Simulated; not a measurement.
A set of 12 reactions (ligand exchange), with CCSD(T)/CBS values in kJ/mol:

```
                                                                                  reaction      ΔE
                          `O=[C](O)[In]([OH])[OH]` + CH₃OH → `C[O][In]([OH])[OH]` + `O=CO`   -32.5
                                        `CC(Br)[TeH]` + `N[AsH2]` → `N[AsH][TeH]` + `CCBr`  -104.5
                     `[SiH3][GeH]([SiH3])[SiH3]` + HBr → `[SiH3]Br` + `[SiH3][GeH2][SiH3]`   -62.3
       `B[NH][GaH][O][SiH3]` + `[OH][Zn][SiH3]` → `B[O][Zn][SiH3]` + `[NH2][GaH][O][SiH3]`   -12.4
          `[OH][GeH2][SiH](O)Cl` + `C[SiH](O)O` → `C[Si@@H](O)O[Si@H](O)Cl` + `[OH][GeH3]`  -128.6
                                             `COCN[SiH3]` + `CSBO` → `CSBO[SiH3]` + `COCN`   -44.5
                       `O/[C]([GaH2])=C/[SiH3]` + `CSCS` → `CSCS[SiH3]` + `C=[C](O)[GaH2]`   -59.2
                                `[AlH2][O][SiH2][SiH3]` + HBr → `[AlH2][O][SiH2]Br` + SiH₄  -116.5
`[SiH3][GeH]([SiH3])[SiH3]` + `N[SiH2][SeH]` → `[SiH3]N[SiH2][SeH]` + `[SiH3][GeH2][SiH3]`   -25.3
                     `C[S][Sn]([Cl])([S]C)[S]C` + CH₃SH → `C[S][Sn]([S]C)([S]C)[S]C` + HCl    21.5
                                                         `CCB(C)S` + NH₃ → `CCB(N)S` + CH₄  -107.6
                                  `B[N]([GeH3])CC` + `NB(O)F` → `OB(F)[NH][GeH3]` + `BNCC`   -15.1
```

Isolated molecules relaxed with PBE0-D4/def2-TZVP; ΔE leaves out vibrations. CCSD(T)/CBS is the MP2 limit (def2-TZVPP, def2-QZVPP) plus CCSD(T) − MP2 in def2-TZVPP, frozen cores. This one scheme is used for every species. DFT in def2-TZVPP. B3LYP here is the variant with VWN-RPA as its local correlation; programs differ in this. Elements past krypton have def2 core potentials. For As, Br, Ga, Ge, In, Se, Sn, Te outer-core shells are correlated without core-valence functions, which leaves a few kJ/mol of doubt a bond. Scalar relativity is left out up to krypton. One conformer a species, not always the lowest.

Q: Give the mean, mean absolute and largest difference (level minus CCSD(T)/CBS, kJ/mol) for: PBE-D4, r2SCAN-D4, PBE0-D4, B3LYP-D4, ωB97M-V, r2SCAN, PBE0, HF/def2-TZVPP, MP2/def2-TZVPP, CCSD(T)/def2-TZVPP, HF/def2-QZVPP, MP2/def2-QZVPP, SCS-MP2/def2-QZVPP, HF/CBS(def2). (An estimate is asked.)

A: Computed: 
| level | mean | mean absolute | largest |
| --- | --- | --- | --- |
| PBE-D4 | 6.5 | 9.3 | 23.1 |
| r2SCAN-D4 | 0.3 | 4.0 | -14.8 |
| PBE0-D4 | 3.3 | 6.4 | -13.8 |
| B3LYP-D4 | -0.1 | 3.8 | -13.4 |
| ωB97M-V | -0.6 | 3.4 | 7.3 |
| r2SCAN | 0.3 | 4.4 | -15.5 |
| PBE0 | 3.2 | 7.4 | -16.3 |
| HF/def2-TZVPP | -10.9 | 15.8 | 27.7 |
| MP2/def2-TZVPP | -1.4 | 2.9 | -7.0 |
| CCSD(T)/def2-TZVPP | 0.8 | 2.1 | 4.3 |
| HF/def2-QZVPP | -11.3 | 16.7 | 29.3 |
| MP2/def2-QZVPP | -2.0 | 3.2 | -9.6 |
| SCS-MP2/def2-QZVPP | -3.2 | 4.0 | -8.6 |
| HF/CBS(def2) | -11.4 | 16.8 | 29.6 |

The largest T1 diagnostic in the set is 0.018, for `O=[C](O)[In]([OH])[OH]` (customary mark 0.02).

CCSD(T)/CBS is a level of theory with its own doubt, and the functionals carry their triple-zeta basis error, so these figures describe this set and don't rank the functionals.

Wall times of runs on species here (2 to 21 atoms): PBE-D4/def2-TZVPP single point (45 runs), 0.25 to 12 s each on 2 to 4 threads, plus one NVIDIA H100 GPU for 4 of the runs; B3LYP-D4/def2-TZVPP single point (45 runs), 0.25 to 12 s each on 2 to 4 threads, plus one NVIDIA H100 GPU for 4 of the runs; B97M-V/def2-TZVPP single point (39 runs), 0.7 to 20 s each on 2 to 4 threads, plus one NVIDIA H100 GPU for 3 of the runs; CCSD(T)/def2-QZVPP single point (11 runs), 0.95 s to 8 min each on 2 to 4 threads, plus one NVIDIA H100 GPU for one of the runs; PBE0-D4/def2-TZVP relaxation (45 runs), 0.65 s to 2.8 min each on 2 to 4 threads, plus one NVIDIA H100 GPU for 5 of the runs; PBE0-D4/def2-TZVP vibrational analysis (37 runs), 1.5 s to 6.1 min each on 2 to 4 threads, plus one NVIDIA H100 GPU for one of the runs. They ran on various AMD EPYC, Arm Neoverse and Intel Xeon processors (where recorded). Some hosts and some GPUs were shared, so the times are rough. The program was a development build.
